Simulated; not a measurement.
Kinetic energies: the exact non-interacting value of the Kohn-Sham orbitals and orbital-free approximations, in hartree. Species: Rf3+ [Rn] 5f14 7s1; Re34+ [Kr] 4d5; Rb+ [Kr]. Method: non-relativistic Kohn-Sham, r2SCAN, spin-polarised, spherical densities, point nucleus; meta-GGA in the generalised Kohn-Sham scheme; computed with a radial shooting solver on a logarithmic mesh with Libxc functionals. Every spin shell is full or empty, so the densities are truly spherical. Functionals are evaluated on that one density, not self-consistently.

functional	Rf3+	Re34+	Rb+
exact	34334.5	15143.1	2938.40
Thomas-Fermi	32884	14387	2768.0
von Weizsacker	11128	5778.7	1350.2
TF + vW	44012	20166	4118.2
TF + vW/9	34121	15029	2918.0
TF + vW/5	35110	15543	3038.1
LC94	34351	15138	2940.4
APBEK	34356	15143	2942.5
Thakkar	34048	15027	2924.8
Pearson	34077	14997	2908.3
PG1	38191	17199	3439.5
DePristo-Kress	34270	15109	2937.0

Timing: 3 timed runs behind this took 0.18 to 0.37 s of wall time each, on one thread (processor not recorded).
